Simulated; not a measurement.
Geometry (Å), basis def2-TZVPD:
```xyz
5

C     -1.04782     0.10932    -0.37262
Si     0.55917    -0.05617     0.25288
H     -1.75364    -0.72226    -0.31024
H     -1.53931     1.08500    -0.38272
H      1.75141    -0.23224    -0.61163
```

Output of a run of the program:

```
Functional definition: r2SCAN0
integrals: 0.03 GiB planned
623 factors; their error is unknown
mean field: 0.30 GiB planned
mean field evaluation 1: about -8931.6316 eV, gradient 8.3e1 eV
mean field evaluation 2: about -8858.6030 eV, gradient 1.3e2 eV
mean field evaluation 4: about -8950.1760 eV, gradient 1.5e1 eV
mean field evaluation 8: about -8950.8629 eV, gradient 5.2e-2 eV
mean field evaluation 16: about -8950.8610 eV, gradient 1.1e-5 eV
mean field -8950.86102513 eV, -328.9380755621 hartree, gradient 1.1e-5 eV, S^2 0.000000; 0 other end points of the search recorded, 0 dependent functions left out
the calculation of the forces begins
reference -8950.86103264 eV, -328.9380758378 hartree; 11, 11 occupied and 96, 96 virtual orbitals, 623 factors
Total energy: -8950.86103264 eV, -328.9380758378 hartree
Atom 0 at    -1.047817     0.109323    -0.372624 Å, force     0.208152    -0.017987     0.167032 eV/Å
Atom 1 at     0.559175    -0.056174     0.252882 Å, force    -0.305569     0.026027    -0.254645 eV/Å
Atom 2 at    -1.753643    -0.722265    -0.310244 Å, force     0.073093     0.069608    -0.000658 eV/Å
Atom 3 at    -1.539310     1.085003    -0.382719 Å, force     0.054807    -0.084582     0.005526 eV/Å
Atom 4 at     1.751410    -0.232236    -0.611634 Å, force    -0.030484     0.006934     0.082745 eV/Å
Dipole moment:     0.144976    -0.016346     0.021125 e Å
```

Question: Write an input that produces this run.

Answer: Several could match; the one computed here: 
Input:
```yaml
crystal:
  periodic: [false, false, false]
  atoms:
    - {symbol: C, position_ang: [-1.04781679, 0.10932284, -0.37262433]}
    - {symbol: Si, position_ang: [0.55917462, -0.05617424, 0.25288161]}
    - {symbol: H, position_ang: [-1.75364330, -0.72226473, -0.31024367]}
    - {symbol: H, position_ang: [-1.53931018, 1.08500344, -0.38271922]}
    - {symbol: H, position_ang: [1.75140953, -0.23223646, -0.61163372]}
basis:
  gaussian:
    orbitals: def2-TZVPD
hamiltonian:
  xc: {name: r2SCAN0}
total_charge: 1
output: {forces: true}
```
